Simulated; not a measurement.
Question: Neutral oganesson, [Rn] 5f14 6d10 7s2 7p6. Method: non-relativistic Kohn-Sham, LDA (Slater exchange, Perdew-Wang correlation), spin-polarised, spherical densities, point nucleus; computed with a radial shooting solver on a logarithmic mesh with Libxc functionals. Every spin shell is full or empty, so the densities are truly spherical. Functionals are evaluated on that one density, not self-consistently. Rank these orbital-free kinetic functionals by their error against the exact value of the orbitals, and give that value: Thomas-Fermi, von Weizsacker, TF + vW, TF + vW/9, TF + vW/5, LC94, APBEK, revAPBEK, Perdew 92, Thakkar, Pearson, LKT, PG1, DePristo-Kress, Ernzerhof.

Answer: Exact: 46306.8 hartree. From best to worst, with 100 (|E| - |E exact|)/|E exact| (equal figures are ties): LC94 +0.03, APBEK +0.03, revAPBEK +0.15, DePristo-Kress -0.22, Ernzerhof -0.46, Perdew 92 -0.62, TF + vW/9 -0.63, Pearson -0.74, Thakkar -0.89, TF + vW/5 +2.13, Thomas-Fermi -4.08, PG1 +10.67, LKT +13.74, TF + vW +26.96, von Weizsacker -68.96.

Time and hardware: the calculation behind this took 0.52 s of wall time on one thread of Arm Neoverse N1. The host was shared with other jobs, which can slow a run.
